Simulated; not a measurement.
Species: the bismuth ion Bi+. Configuration: [Hg] 6p2.

Method: Dirac Kohn-Sham, PBE, spin-unpolarised, spherical densities, finite nucleus; open shells fill j = l - 1/2 first; Fermi nuclear charge, rms radius 5.5211 fm; computed with a radial shooting solver on a logarithmic mesh with Libxc functionals.

Energy parts (hartree):
total: -21574.6859
kinetic: 25199.7330
electron-nucleus: -54652.3400
Hartree: 8276.2611
exchange-correlation: -398.3400

Orbitals (lengths in bohr, moments of r in powers of bohr; r(max) is where P^2 peaks):
[
 {"orbital": "1s1/2", "occ.": "2", "eigenvalue (hartree)": "-3324.281", "r(max)": "0.009661", "<r^2>": "0.0003465", "small-component weight": "1.00e-01"},
 {"orbital": "2s1/2", "occ.": "2", "eigenvalue (hartree)": "-597.0058", "r(max)": "0.05643", "<r^2>": "0.005190", "small-component weight": "2.32e-02"},
 {"orbital": "2p1/2", "occ.": "2", "eigenvalue (hartree)": "-573.8805", "r(max)": "0.04119", "<r^2>": "0.003643", "small-component weight": "2.33e-02"},
 {"orbital": "2p3/2", "occ.": "4", "eigenvalue (hartree)": "-488.6443", "r(max)": "0.04902", "<r^2>": "0.004823", "small-component weight": "2.05e-02"},
 {"orbital": "3s1/2", "occ.": "2", "eigenvalue (hartree)": "-144.2888", "r(max)": "0.1588", "<r^2>": "0.03361", "small-component weight": "7.84e-03"},
 {"orbital": "3p1/2", "occ.": "2", "eigenvalue (hartree)": "-133.7749", "r(max)": "0.1478", "<r^2>": "0.03049", "small-component weight": "7.79e-03"},
 {"orbital": "3p3/2", "occ.": "4", "eigenvalue (hartree)": "-114.6908", "r(max)": "0.1636", "<r^2>": "0.03680", "small-component weight": "6.95e-03"},
 {"orbital": "3d3/2", "occ.": "4", "eigenvalue (hartree)": "-97.36134", "r(max)": "0.1269", "<r^2>": "0.02802", "small-component weight": "6.84e-03"},
 {"orbital": "3d5/2", "occ.": "6", "eigenvalue (hartree)": "-93.31483", "r(max)": "0.1312", "<r^2>": "0.02972", "small-component weight": "6.61e-03"},
 {"orbital": "4s1/2", "occ.": "2", "eigenvalue (hartree)": "-33.31307", "r(max)": "0.3564", "<r^2>": "0.1606", "small-component weight": "2.71e-03"},
 {"orbital": "4p1/2", "occ.": "2", "eigenvalue (hartree)": "-28.72878", "r(max)": "0.3537", "<r^2>": "0.1625", "small-component weight": "2.62e-03"},
 {"orbital": "4p3/2", "occ.": "4", "eigenvalue (hartree)": "-24.02596", "r(max)": "0.3855", "<r^2>": "0.1933", "small-component weight": "2.29e-03"},
 {"orbital": "4d3/2", "occ.": "4", "eigenvalue (hartree)": "-16.54530", "r(max)": "0.3763", "<r^2>": "0.2000", "small-component weight": "2.09e-03"},
 {"orbital": "4d5/2", "occ.": "6", "eigenvalue (hartree)": "-15.66739", "r(max)": "0.3859", "<r^2>": "0.2105", "small-component weight": "2.01e-03"},
 {"orbital": "5s1/2", "occ.": "2", "eigenvalue (hartree)": "-6.03414", "r(max)": "0.7719", "<r^2>": "0.7755", "small-component weight": "7.44e-04"},
 {"orbital": "4f5/2", "occ.": "6", "eigenvalue (hartree)": "-5.96074", "r(max)": "0.3399", "<r^2>": "0.2291", "small-component weight": "1.65e-03"},
 {"orbital": "4f7/2", "occ.": "8", "eigenvalue (hartree)": "-5.75898", "r(max)": "0.3444", "<r^2>": "0.2355", "small-component weight": "1.62e-03"},
 {"orbital": "5p1/2", "occ.": "2", "eigenvalue (hartree)": "-4.44361", "r(max)": "0.8072", "<r^2>": "0.8838", "small-component weight": "6.57e-04"},
 {"orbital": "5p3/2", "occ.": "4", "eigenvalue (hartree)": "-3.53837", "r(max)": "0.8833", "<r^2>": "1.072", "small-component weight": "5.53e-04"},
 {"orbital": "5d3/2", "occ.": "4", "eigenvalue (hartree)": "-1.31873", "r(max)": "1.017", "<r^2>": "1.694", "small-component weight": "3.63e-04"},
 {"orbital": "5d5/2", "occ.": "6", "eigenvalue (hartree)": "-1.20860", "r(max)": "1.047", "<r^2>": "1.820", "small-component weight": "3.40e-04"},
 {"orbital": "6s1/2", "occ.": "2", "eigenvalue (hartree)": "-0.78326", "r(max)": "1.865", "<r^2>": "5.158", "small-component weight": "1.20e-04"},
 {"orbital": "6p1/2", "occ.": "2", "eigenvalue (hartree)": "-0.46099", "r(max)": "2.189", "<r^2>": "7.710", "small-component weight": "7.81e-05"},
 {"orbital": "6p3/2", "occ.": "0", "eigenvalue (hartree)": "-0.37900", "r(max)": "2.466", "<r^2>": "9.819", "small-component weight": "6.04e-05"}
]

The highest occupied level is 6p1/2 at -12.544 eV. The density falls to 0.001 e/bohr^3 at r = 4.22 bohr. The electron density at the nucleus is 2.969e+06 e/bohr^3. Summed over all electrons, <r^2> = 58.39 bohr^2, which gives a Langevin (diamagnetic) susceptibility term of -46.2 x 10^-6 cm^3/mol. For comparison, the ionisation energy in NIST's Atomic Spectra Database is 16.703 eV (measured). In exact Kohn-Sham theory the highest level is minus the ionisation energy, but local and semilocal functionals leave it too shallow, through self-interaction and a potential that decays too fast; potentials with the right tail come closer.

Beside tabulated values, note that spin-unpolarised runs miss the spin-polarisation part of the exchange energy of open shells.

Timing: the calculation behind this took 0.18 s on one thread (processor not recorded).
